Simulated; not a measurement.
A set of 12 reactions (ligand exchange), with CCSD(T)/CBS values in kJ/mol:

```csv
reaction,ΔE
`[OH][Sc]([OH])[O][SiH3]` + `[OH][Sn][O][SiH3]` → `[SiH3][O][Sn][O][SiH3]` + `[OH][Sc]([OH])[OH]`,11.3
`[F][Sb]([SiH3])[SiH3]` + `OP[SiH3]` → `OP([SiH3])[SiH3]` + `[F][SbH][SiH3]`,18.4
`C#[C][Sn]([F])([F])[F]` + HBr → `[F][Sn]([F])([F])[Br]` + `C#C`,-76.2
`O[Si]1([SiH3])[SiH2][SiH2]1` + `N=C[O][AlH2]` → `[AlH2][O]/C=N\[SiH3]` + `O[SiH]1[SiH2][SiH2]1`,-26.0
`C[CH2][MgH]` + `CNC` → `C[N](C)[MgH]` + `CC`,-83.1
`C[SiH](C)[AlH2]` + `O[SiH3]` → `C[SiH](C)O[SiH3]` + `[AlH3]`,-126.6
`[SiH3]B1OCO1` + `[NH2][Sn][OH]` → `[NH2][Sn][O][SiH3]` + `B1OCO1`,-128.3
`C[CH2][AlH][SiH3]` + `C=N` → `C=[N][AlH][CH2]C` + SiH₄,-74.4
`CB([SiH3])[SiH3]` + CH₃NH₂ → `CNB(C)[SiH3]` + SiH₄,-166.2
`[OH][GeH2][SeH]` + `SS` → `[OH][GeH2][S]S` + H₂Se,8.9
`B[SiH2][CH2][InH2]` + `C1N[SiH2]1` → `BN1C[SiH2]1` + `[SiH3][CH2][InH2]`,-163.4
`C[O][AlH][Cl]` + NH₃ → `[NH2][AlH][Cl]` + CH₃OH,42.5
```

Gas-phase electronic energies from the program, PBE0-D4/def2-TZVP geometries. CBS: MP2 limit from def2 TZ/QZ plus the TZ coupled-cluster correction, frozen cores. This one scheme is used for every species. DFT in def2-TZVPP. Elements past krypton have def2 core potentials. For Br, Ge, In, Mg, Sb, Sc, Se, Sn outer-core shells are correlated without core-valence functions, which leaves a few kJ/mol of doubt a bond. Scalar relativity is left out up to krypton. Each species was taken in one conformer, which may not be the lowest.

Problem. Give the mean, mean absolute and largest difference (level minus CCSD(T)/CBS, kJ/mol) for: r2SCAN-D4, PBE0-D4, ωB97X-V, ωB97M-V, B2PLYP, r2SCAN, PBE0, MP2/def2-TZVPP, SCS-MP2/def2-TZVPP, CCSD/def2-TZVPP, CCSD(T)/def2-TZVPP, MP2/def2-QZVPP, SCS-MP2/def2-QZVPP, MP2/CBS(def2). (An estimate is asked.)

Solution. Computed: 
| level | mean | mean absolute | largest |
| --- | --- | --- | --- |
| r2SCAN-D4 | -0.2 | 3.2 | 6.7 |
| PBE0-D4 | 4.4 | 6.2 | 16.9 |
| ωB97X-V | -0.2 | 2.0 | 5.1 |
| ωB97M-V | -2.6 | 3.4 | -7.8 |
| B2PLYP | -3.3 | 4.4 | -14.5 |
| r2SCAN | 0.0 | 3.4 | 7.2 |
| PBE0 | 5.1 | 7.1 | 19.9 |
| MP2/def2-TZVPP | -3.9 | 5.9 | -12.8 |
| SCS-MP2/def2-TZVPP | -4.4 | 6.7 | -13.3 |
| CCSD/def2-TZVPP | -0.4 | 2.8 | 10.8 |
| CCSD(T)/def2-TZVPP | 0.4 | 2.5 | 12.0 |
| MP2/def2-QZVPP | -4.4 | 5.3 | -11.3 |
| SCS-MP2/def2-QZVPP | -4.8 | 6.0 | -11.7 |
| MP2/CBS(def2) | -4.2 | 4.9 | -11.1 |

The largest T1 diagnostic in the set is 0.017, for `[NH2][Sn][OH]` (customary mark 0.02).

CCSD(T)/CBS is a level of theory with its own doubt, and the functionals carry their triple-zeta basis error, so these figures describe this set and don't rank the functionals.

Wall times of runs on species here (2 to 15 atoms): PBE0-D4/def2-TZVPP single point (47 runs), 0.35 to 8 s each on 2 to 4 threads, plus one NVIDIA H100 GPU for 3 of the runs; wB97X-V/def2-TZVPP single point (47 runs), 0.85 to 14 s each on 2 to 4 threads, plus one NVIDIA H100 GPU for 3 of the runs; MP2/def2-QZVPP single point (36 runs), 4.1 to 39 s each on 2 to 4 threads, plus one NVIDIA H100 GPU for 3 of the runs; PBE0-D4/def2-TZVP vibrational analysis (40 runs), 3.5 s to 6 min each on 2 to 4 threads, plus one NVIDIA H100 GPU for 2 of the runs. They ran on various AMD EPYC, Arm Neoverse and Intel Xeon processors (where recorded). Some hosts and some GPUs were shared, so the times are rough. The program was a development build.
